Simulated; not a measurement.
Values are calculated unless marked as measured or tabulated.
All-electron atom: Pa XVIII in [Xe] 4f14 5d6. Code: a radial shooting solver on a logarithmic mesh with Libxc functionals. Model: Dirac Kohn-Sham, PBE, spin-unpolarised, spherical densities, finite nucleus; open shells fill j = l - 1/2 first; Fermi nuclear charge, rms radius 5.6995 fm.

Normalised radial functions P(r) = r R(r) (large component), r in bohr:

```
   r/bohr * 5s1/2, o 5d5/2 (the largest magnitude, 1.3, reaches the edge; | marks zero, & curves that meet)
0.0008225                             o  *
 0.001237                             o  *
 0.001845                             o   *
 0.002775                             o    *
  0.00414                             o     *
 0.006225                             o     *
 0.009287                             o    *
  0.01385                             o*
  0.02083                         *   |o
  0.03108                     *       |  o
  0.04674                     *       |     o
  0.06973                             | *       o
   0.1049                             |         o  *
   0.1564                             |o  *
   0.2334            *   o            |
   0.3509                  o    *     |
   0.5236                             |           o             *
   0.7873                             |                         *o
    1.175                             |      *        o
    1.766                             *  o
    2.635                             &
```

5s1/2: eigenvalue -600.57 eV, 4 radial nodes at r = 0.0157, 0.0647, 0.167, 0.380 bohr, <r> = 0.667 bohr, 90 % of the charge inside 0.937 bohr. 5d5/2: eigenvalue -383.10 eV, 2 radial nodes at r = 0.160, 0.436 bohr, <r> = 0.836 bohr, 90 % of the charge inside 1.19 bohr.

Cost: the calculation behind this took 0.17 s on one thread (processor not recorded).
